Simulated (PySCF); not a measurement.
[Nd(NC)2]+ at several levels of theory

Computed with PySCF 2.14.0 (density fitting, no spin-orbit coupling) at the geometry relaxed with PBE0:

```xyz
5
[Nd(NC)2]+ (singlet in the valence; each metal's 4f electrons, 3 of them, lie in its core potential, out of spins and levels)
Nd    0.0000    0.0000   -0.6254
N     1.7674    0.0000    0.6137
C     2.7228    0.0000    1.3363
N    -1.7674    0.0000    0.6137
C    -2.7228    0.0000    1.3363
```

```tsv
level	basis	state	HOMO (eV)	gap (eV)	charge on Nd1 (e)	population of f-type functions on Nd1 (polarisation alone where 4f lies in the core)	dipole about the centre of mass (D)	largest force component (eV/Å)
PBE0	Nd lcecp-1-SVP with ECP49, N def2-SVP, C def2-SVP	singlet	-12.72	4.62	1.58	0.06	7.89	0.00
PBE	the same	singlet	-11.19	2.27	1.44	0.06	7.45	1.04
revPBE	the same	singlet	-11.15	2.32	1.46	0.06	7.47	1.27
```

In the lcecp rows the 4f levels are missing from HOMO and gap, and the state counts the valence alone.

Charges are Mulliken's, which hang on the basis. The relaxation used the grid (50, 194), these runs (75, 302) or, all-electron (x2c bases, spin-free X2C Hamiltonian), (99, 590).

What does PBE0 with Nd lcecp-1-TZVP with ECP49, N def2-TZVP, C def2-TZVP give here?

state singlet, HOMO (eV) -12.82, gap (eV) 4.79, charge on Nd1 (e) 1.97, population of f-type functions on Nd1 (polarisation alone where 4f lies in the core) 0.07, dipole about the centre of mass (D) 7.92, largest force component (eV/Å) 0.68. Time: 8.5 s on 2 threads of Arm Neoverse V2 (shared host), from free ions and atoms.

In the first row's basis the gap widens with exact exchange: 2.3 eV for PBE, revPBE (none); 4.6 eV for PBE0 (a fixed share).

An lcecp potential fixes the number of 4f electrons, so in runs with it no electron can move into or out of that shell.
